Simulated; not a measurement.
Results of a calculation; reference values are marked as such.
Question: Isoelectronic series with 36 electrons, each ion in its NIST ground configuration. Level of theory: scalar-relativistic Kohn-Sham, LDA (Slater exchange, Perdew-Wang correlation), spin-polarised, spherical densities, finite nucleus; Fermi nuclear charge, rms radius of each element as measured or else 0.836 A^(1/3) + 0.57 fm (a radial shooting solver on a logarithmic mesh with Libxc functionals). Total energies (hartree) and orbital eigenvalues (eV):

ion    configuration  E (hartree)         4p         4s
Kr              [Kr]  -2786.81929    -9.3903   -23.2236
Te16+           [Kr]  -6693.94922  -451.5544  -506.4038
Nd24+           [Kr]   -9358.1608  -850.4859  -934.6870
Er32+           [Kr]  -12529.3093  -1367.018  -1491.386
Os40+           [Kr]  -16242.6675  -2003.723  -2184.661
Po48+           [Kr]  -20544.5047  -2764.198  -3026.093
U56+            [Kr]  -25495.9637  -3652.934  -4031.666
Fm64+           [Kr]  -31183.0695  -4675.298  -5224.145
Hs72+           [Kr]  -37723.9995  -5837.625  -6635.695

Estimate the row of Ru8+ ([Kr]).

Answer: E (hartree) -4509.98265; 4p -169.3410; 4s -201.6962.

Timing: 10 timed runs behind this took 0.2 to 0.24 s of wall time each (median 0.23 s), on one thread (processor not recorded).
